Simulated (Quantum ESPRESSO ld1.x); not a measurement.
Pa IV, configuration [Xe] 4f14 5d10 5f2.5 6s1.5 6p6 (fractional occupations, a model configuration). Calculated with ld1.x of Quantum ESPRESSO 7.5: scalar-relativistic Kohn-Sham, LDA (Slater exchange, Perdew-Zunger correlation), spin-polarised, spherical densities, point nucleus; open shells are filled with parallel spins first.

Radial electron density D(r) = 4 pi r^2 rho(r):

r (bohr)  D(r) (e/bohr)  spin D(r)
0.001788          43.22    0.00402
0.002403          59.96    0.00539
0.003231          79.99    0.00681
0.00431           100.7    0.00787
0.005794          119.4    0.00800
0.00779           130.0    0.00651
0.01047           128.9    0.00334
0.01397           119.6   0.000284
0.01878           115.6   0.000984
0.02525           132.8    0.00836
0.03395           165.3     0.0164
0.04528           177.5     0.0113
0.06088           153.8   -0.00184
0.08185           142.5     0.0231
0.11              168.0      0.103
0.1468            153.1      0.206
0.1973            106.2      0.392
0.2653            117.4      0.456
0.3567            107.1      0.142
0.4796            55.25      0.116
0.6396            38.60      0.637
0.86              29.02       1.53
1.156             15.24       2.31
1.554             9.199       1.90
2.073             4.760      0.857
2.787             1.236      0.216
3.748            0.1320     0.0328
5.039          0.005215    0.00249

D(r) has 4 maxima, at r = 0.00878, 0.0428, 0.120, 0.297 bohr, and minima at 0.0176, 0.0762, 0.212 bohr, inside which lie 1.85, 10.88, 30.07 electrons.

The run behind this took 0.96 s of wall time on one thread of Intel Xeon at 2.6 GHz. The host was shared with other jobs.
